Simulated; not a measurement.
The cluster C₂₂⁺, relaxed as a doublet with UKS r2SCAN-D4/def2-SVP, starting from the GFN1-xTB geometry. Force threshold 0.03 eV/Å.

The charge 1 doublet is spin-contaminated (final ⟨S²⟩ up to 1.03, 0.75 for a pure state). The structure comes from a short search, and lower isomers may exist.

Start:

Cartesian coordinates in Å:
```
C -3.860 -0.011 -1.051
C -0.753 0.439 0.217
C -2.225 2.143 -1.000
C 1.760 -0.031 0.628
C -3.145 1.078 -0.979
C 2.066 2.243 -0.211
C -1.304 3.115 -1.270
C -2.251 -3.013 0.093
C 0.415 0.126 0.503
C 1.148 2.939 -0.672
C -3.844 -1.284 -0.788
C 4.310 -0.387 0.880
C 0.174 -2.906 0.832
C 1.248 -2.321 1.027
C 3.625 -1.461 1.137
C -0.081 3.283 -1.051
C -3.276 -2.337 -0.369
C 2.661 1.100 0.308
C -1.086 -3.187 0.522
C 2.257 -1.357 0.991
C -1.841 1.016 -0.258
C 4.003 0.815 0.510
```

```csv
step,energy (eV),largest force component (eV/Å),SCF passes
1,-22754.5907,1.409,59
2,-22754.6830,0.529,58
3,-22754.7077,0.364,53
4,-22754.7212,0.261,55
5,-22754.7333,0.314,58
6,-22754.7391,0.150,50
7,-22754.7413,0.062,59
8,-22754.7421,0.035,59
9,-22754.7423,0.017,63
```

Force components are those of the run's own axes.

End:

```xyz
22

C    -3.8346   -0.0259   -1.0417
C    -0.7947    0.4611    0.3239
C    -2.2056    2.1503   -0.9657
C     1.7467   -0.0250    0.6448
C    -3.1347    1.0943   -0.9470
C     2.0744    2.2558   -0.2370
C    -1.3203    3.1553   -1.3161
C    -2.2520   -3.0526    0.0554
C     0.3900    0.1504    0.5491
C     1.1441    2.9496   -0.6994
C    -3.8689   -1.3103   -0.8816
C     4.3461   -0.4052    0.8596
C     0.1742   -2.9554    0.8664
C     1.2444   -2.3385    1.0691
C     3.6369   -1.4641    1.1331
C    -0.0863    3.2841   -1.1010
C    -3.2297   -2.3227   -0.4178
C     2.6595    1.1032    0.2945
C    -1.0821   -3.1950    0.5252
C     2.2448   -1.3589    1.0074
C    -1.8703    1.0568   -0.1895
C     4.0180    0.7925    0.4683
```

By distances, no bond broke or formed. The bond that changes most is C15–C20, from 1.38 to 1.40 Å (atoms count from 1).

No frequencies were taken in this run, so the end may be a saddle point.

Hardware: 2 threads of AMD EPYC 7R13 on a shared host and a share (18 GiB) of an NVIDIA H100 80GB HBM3. Wall time 79 s, peak host memory 1.1 GiB.
